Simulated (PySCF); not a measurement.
Isomers of C6H13FOSi2, mass 176.049 u with the commonest isotopes. Level of theory: PBE0/pcSseg-1 in PySCF (dipole) on a GFN2-xTB geometry, gas phase. One conformer each, none proved a minimum here; rigid rotors.

Problem. Order these by radius of gyration √(Σ m r²/M), smallest first.
A. `[CH2:1]=[CH:2][CH2:3][C@@H:4]1[CH2:5][C@H:6]([Si@@H:7]([F:8])[SiH3:9])[O:10]1` with C1–C2–C3–C4 116°, C2–C3–C4–C5 -72°, C5–C6–Si7–F8 126°
B. `[CH3:1][O:2][CH2:3][C@@H:4]1[SiH2:5][CH:6]=[CH:7][SiH2:8][C@H:9]1[F:10]` with C1–O2–C3–C4 171°, O2–C3–C4–Si5 -32°, C3–C4–Si5–C6 -166°, C4–Si5–C6–C7 9°, C6–C7–Si8–C9 16°, C7–Si8–C9–F10 -171°
C. `[CH3:1][CH2:2][O:3][C@@H:4]([F:5])[Si@@H:6]1[CH2:7][CH:8]=[CH:9][SiH2:10]1` with C1–C2–O3–C4 176°, C2–O3–C4–F5 65°, O3–C4–Si6–C7 176°

Solution. B (2.459 Å), A (2.557 Å), C (2.629 Å).

Problem. Order these by out-of-plane moment Σ m c² = (Ia + Ib − Ic)/2, smallest first.
A. `[CH3:1][O:2][CH2:3][C@@H:4]1[SiH2:5][CH:6]=[CH:7][SiH2:8][C@H:9]1[F:10]` with C1–O2–C3–C4 171°, O2–C3–C4–Si5 -32°, C3–C4–Si5–C6 -166°, C4–Si5–C6–C7 9°, C6–C7–Si8–C9 16°, C7–Si8–C9–F10 -171°
B. `[CH3:1][CH2:2][O:3][C@@H:4]([F:5])[Si@@H:6]1[CH2:7][CH:8]=[CH:9][SiH2:10]1` with C1–C2–O3–C4 176°, C2–O3–C4–F5 65°, O3–C4–Si6–C7 176°
C. `[CH2:1]=[CH:2][CH2:3][C@@H:4]1[CH2:5][C@H:6]([Si@@H:7]([F:8])[SiH3:9])[O:10]1` with C1–C2–C3–C4 116°, C2–C3–C4–C5 -72°, C5–C6–Si7–F8 126°

Solution. A (18.57 u·Å²), B (41.79 u·Å²), C (128.03 u·Å²).

Problem. Order these by dipole moment, largest first.
A. `[CH2:1]=[CH:2][CH2:3][C@@H:4]1[CH2:5][C@H:6]([Si@@H:7]([F:8])[SiH3:9])[O:10]1` with C1–C2–C3–C4 116°, C2–C3–C4–C5 -72°, C5–C6–Si7–F8 126°
B. `[CH3:1][CH2:2][O:3][C@@H:4]([F:5])[Si@@H:6]1[CH2:7][CH:8]=[CH:9][SiH2:10]1` with C1–C2–O3–C4 176°, C2–O3–C4–F5 65°, O3–C4–Si6–C7 176°
C. `[CH3:1][O:2][CH2:3][C@@H:4]1[SiH2:5][CH:6]=[CH:7][SiH2:8][C@H:9]1[F:10]` with C1–O2–C3–C4 171°, O2–C3–C4–Si5 -32°, C3–C4–Si5–C6 -166°, C4–Si5–C6–C7 9°, C6–C7–Si8–C9 16°, C7–Si8–C9–F10 -171°

Solution. A (2.65 D), C (1.68 D), B (1.24 D).

```
                               SMILES  point group  Ia (u·Å²)  Ib (u·Å²)  Ic (u·Å²)      κ  μa (D)  μb (D)  μc (D)
      CCO[C@@H](F)[Si@@H]1CC=C[SiH2]1           C1     295.31     963.01    1174.75  -0.85    0.09    0.42    1.16
     COC[C@@H]1[SiH2]C=C[SiH2][C@H]1F           C1     338.92     743.95    1045.73  -0.61    1.30    0.85    0.65
C=CC[C@@H]1C[C@H]([Si@@H](F)[SiH3])O1           C1     343.59     935.22    1022.75  -0.91    2.60    0.40    0.35
```

Cost: 3 timed runs behind this (PBE0/pcSseg-1 NMR shielding; inputs of 23 atoms) took 71 s to 2 min of wall time each, on one thread of Arm Neoverse N1 or Arm Neoverse V1. The hosts were shared with other jobs, which can slow a run.
